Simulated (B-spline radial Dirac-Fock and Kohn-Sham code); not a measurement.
**Core and valence levels of Hs³⁹⁺**

System: the Hs³⁹⁺ ion, [Xe] 4f14 5d1 (predicted ground configuration); nuclear rms radius 5.9666 fm (A = 269).

The computed values come from a radial B-spline solver: Dirac-Fock ΔSCF + Breit + QED. No correlation. Energies are counted from the vacuum level.

All terms are in eV, carry their sign (relaxation lowers the binding energy) and add up to the binding energy; ⟨r⟩ is the mean radius of the orbital in the initial state.

```
subshell  −ε (Koopmans)  relaxation    Gaunt  retardation  self-energy  vacuum polarisation  binding energy  ⟨r⟩ (bohr)
      1s       175828.8     -104.06  -951.73        92.59      -684.15               223.42        174404.8       0.011
      2s        36395.4      -54.00  -128.91        10.92      -127.01                41.48         36137.9       0.043
   2p1/2        35353.9      -61.45  -212.23        16.28       -24.21                 8.98         35081.3       0.034
   2p3/2        26514.1      -50.91  -119.81        31.39       -11.53                -1.10         26362.1       0.047
      3s        10716.7      -24.71   -28.39         2.69       -29.63                10.00         10646.7       0.114
   3p1/2        10230.7      -26.74   -45.10         2.74        -6.47                 2.42         10157.6       0.106
   3p3/2         8088.2      -21.49   -25.06         6.87        -3.35                -0.36          8044.8       0.128
   3d3/2         7346.7      -25.52   -19.72         2.12         1.54                -0.40          7304.7       0.109
   3d5/2         6965.7      -23.94   -14.22         2.29         0.66                -0.37          6930.1       0.116
      4s         3951.5       -6.78    -7.95         0.81        -8.48                 2.89          3932.0       0.243
   4p1/2         3718.0       -7.15   -12.32         0.76        -1.71                 0.69          3698.3       0.239
   4p3/2         3099.8       -5.06    -6.44         1.92        -0.87                -0.13          3089.3       0.278
   4d3/2         2737.5       -5.67    -4.43         0.45         0.49                -0.14          2728.2       0.269
   4d5/2         2632.0       -5.13    -3.00         0.52         0.25                -0.13          2624.5       0.280
   4f5/2         2163.1       -6.34    -1.24         0.02         0.51                -0.11          2156.0       0.258
   4f7/2         2132.4       -6.03    -0.55         0.04         0.40                -0.10          2126.2       0.263
      5s         1854.9       -0.92    -2.71         0.28        -2.78                 0.95          1849.7       0.463
   5p1/2         1741.4       -0.99    -3.96         0.24        -0.54                 0.22          1736.4       0.468
   5p3/2         1537.4       -0.66    -2.14         0.67        -0.27                -0.05          1534.9       0.527
      5d         1360.3       -0.58    -1.13         0.19         0.12                -0.05          1358.9       0.554
```

For the deepest level, K (1s), the Breit terms make up -0.493 % of the binding energy, QED -0.264 % and orbital relaxation -0.060 %.

Spin-orbit splittings: 2p 8719.2 eV, 3p 2112.8 eV, 3d 374.6 eV, 4p 609.1 eV, 4d 103.7 eV, 4f 29.80 eV, 5p 201.4 eV.
